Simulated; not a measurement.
Problem. Th3+, configuration [Rn] 5f1. All-electron calculation, Dirac Kohn-Sham, LDA (Slater exchange, Perdew-Wang correlation), spin-unpolarised, spherical densities, point nucleus; open shells fill j = l - 1/2 first. Program: a radial shooting solver on a logarithmic mesh with Libxc functionals.

Spin-orbit splittings of the eigenvalues, e(l+1/2) - e(l-1/2), with zeta = 2 splitting/(2l+1) and mean radii in bohr:

| shell | occ. | splitting (eV) | zeta (eV) | <r> j=l-1/2 | <r> j=l+1/2 |
|---|---|---|---|---|---|
| 2p | 6 | 3431 | 2288 | 0.04747 | 0.05743 |
| 3p | 6 | ? | ? | 0.1431 | 0.1611 |
| 3d | 10 | 161.3 | 64.52 | 0.1390 | 0.1444 |
| 4p | 6 | 202.8 | 135.2 | 0.3304 | 0.3667 |
| 4d | 10 | 37.49 | 15.00 | 0.3645 | 0.3755 |
| 4f | 14 | 9.558 | 2.731 | 0.3677 | 0.3732 |
| 5p | 6 | 46.69 | 31.13 | 0.7287 | 0.8090 |
| 5d | 10 | 6.817 | 2.727 | 0.9169 | 0.9461 |
| 5f | 1 | 0.6356 | 0.1816 | 1.566 | 1.602 |
| 6p | 6 | 7.831 | 5.220 | 1.722 | 1.933 |

Estimate the 3p splitting.

Solution. 785.8 eV (zeta = 523.9 eV).

Cost: the calculation behind this took 0.23 s (wall time) on one thread (processor not recorded).
